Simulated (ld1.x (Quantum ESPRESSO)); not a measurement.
## Building the TM potential for tellurium (PBE, scalar-relativistic).

| Quantity | Value |
| --- | --- |
| Element | Te (Z = 52) |
| Generator | ld1.x (Quantum ESPRESSO) 7.5 |
| Type | norm-conserving Troullier–Martins (Kleinman–Bylander form) |
| Functional | PBE |
| Relativity | scalar-relativistic |
| Frozen core | [Ar] 3d10 |
| Valence charge | 24 |
| Reference configuration | 4s2 4p6 4d10 5s2 5p3 (charge +1) |
| Partial waves | 4s (bound): rc 0.90 bohr; 4p (bound): rc 1.10 bohr; 4d (bound): rc 1.55 bohr |
| Local potential | all-electron potential smoothed inside 0.75 bohr (lloc = -1) |
| Core correction | none |

Occupied shells without a wave of their own: 5p, 5s. They enter only through the test configuration that unscreens the potential.

All-electron outer shells of the reference configuration (PBE, scalar-relativistic, ld1.x):

```csv
shell,level (eV),outermost node (bohr),outermost maximum (bohr)
3d,-569.15,–,0.24
4s,-173.44,0.38,0.70
4p,-123.46,0.38,0.74
4d,-50.68,0.36,0.81
5s,-23.44,0.91,1.77
5p,-13.68,1.00,2.11
```

(1) Is a potential produced?

Results:

(1) No. ld1.x (Quantum ESPRESSO) 7.5 stopped with "run_pseudo: Errors in PS-KS equation": the pseudo-atom solver did not find the valence states with the expected number of nodes, which is the usual sign of a ghost state. Before that it printed "Warning: n=2, l=0 expected 1 nodes, found 2".

Run time: the calculation behind this lasted 1.6 s of wall time on one thread (processor not recorded).
